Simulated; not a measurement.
C₂H₈BFSi, SMILES `BC[SiH2]CF`. Total charge 0; spin multiplicity 1.

```xyz
13

B    -1.5714   -1.1768   -1.2099
C    -0.4757   -1.0453   -0.1471
Si    0.0417    0.7708   -0.0958
C     1.4542    0.9662    1.1537
F     2.5125    0.1268    0.8188
H    -1.2865   -1.3367   -2.3625
H    -2.7264   -1.0513   -0.9167
H     0.4600   -1.5632   -0.3833
H    -0.7938   -1.2734    0.8749
H     0.5048    1.2296   -1.4306
H    -1.0720    1.6466    0.3603
H     1.1255    0.7108    2.1670
H     1.8271    1.9959    1.1713
```

**Question.** List the harmonic frequencies (cm⁻¹, unscaled) at PBE0-D4/def2-TZVP. (Estimate.)

**Answer.** Computed: 46, 80, 150, 190, 222, 295, 514, 611, 631, 681, 693, 791, 879, 927, 939, 950, 1044, 1058, 1067, 1106, 1244, 1257, 1312, 1427, 1461, 2216, 2232, 2571, 2647, 3039, 3051, 3093, 3119.

**Question.** Is this a minimum?

**Answer.** Yes, all 33 modes are real.

**Question.** Give the ideal-gas thermochemistry at 298.15 K and 1 bar (rigid rotor, harmonic oscillator; point group C1, symmetry number 1).

**Answer.** Zero-point energy 248.5 kJ/mol; H(298) − E = 271.5 kJ/mol; entropy 362.5 J/(mol·K), of which translation 165.0, rotation 112.2, vibration 85.3; G(298) − E = 163.4 kJ/mol. Modes under 100 cm⁻¹ are hindered rotations or soft bends, so the harmonic entropy is rough.

Wall-clock times of runs on this molecule (13 atoms): PBE0-D4/def2-TZVP relaxation, 43 s; PBE0-D4/def2-TZVP vibrational analysis, 2.5 min. They ran on 4 threads of Arm Neoverse V2. The hosts were shared, so the times are rough. The program was a development build.
